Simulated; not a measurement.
`C[CH2][ZnH]` → `[ZnH2]` + `C=C` at 700 K and 1 bar (β-hydride elimination).

Calculated with an electronic-structure code (gas phase, PBE0-D4/def2-TZVP geometries, no zero-point term in ΔE). CCSD(T)/CBS adds triple-zeta CCSD(T) − MP2 to the extrapolated MP2 energy (def2 sets, frozen cores). This one scheme is used for every species. Scalar relativity is left out up to krypton.

```tsv
species	CCSD(T)/CBS energy (Eh)	H − E (kJ/mol)	S (J/(mol·K))
`C[CH2][ZnH]`	-1858.07157	243.2	385.1
`[ZnH2]`	-1779.54550	57.4	237.3
`C=C`	-78.48111	168.9	268.4
```

H − E and S are ideal-gas, rigid-rotor, harmonic terms from PBE0-D4/def2-TZVP. 1 Eh = 2625.50 kJ/mol, R = 8.31446 J/(mol·K).

By hand: ΔE, ΔH, ΔS and ΔG.

ΔE = (-1779.54550) + (-78.48111) − (-1858.07157) = 0.04496 Eh = 118.0 kJ/mol. Δ(H − E) = 57.4 + 168.9 − 243.2 = -16.9, so ΔH = 101.1 kJ/mol. ΔS = 237.3 + 268.4 − 385.1 = 120.6 J/(mol·K). ΔG = 101.1 − 700 × (120.6)/1000 = 16.7 kJ/mol.

By hand: the equilibrium constant, and the temperature at which ΔG would vanish if ΔH and ΔS stayed fixed.

log₁₀ K = −ΔG/(RT ln 10) = -1.2. ΔG = 0 at ΔH/ΔS = 838 K.

The number of gas molecules changes by +1, which sets the sign of ΔS. A doubt of 5 kJ/mol in ΔE shifts log₁₀ K by 0.4 here. These are equilibria of isolated gas molecules and say nothing of rates. Largest T1 diagnostic: 0.016 (customary marks: 0.02 for closed shells, 0.045 for open ones).

Wall-clock times of runs on species here (3 to 9 atoms): PBE0-D4/def2-TZVP relaxation (3 runs), 2.9 to 11 s each; PBE0-D4/def2-TZVP vibrational analysis (3 runs), 9 to 71 s each. They ran on 2 to 4 threads of AMD EPYC 7R13 or Arm Neoverse V2 (where recorded). Some hosts were shared, so the times are rough. The program was a development build.
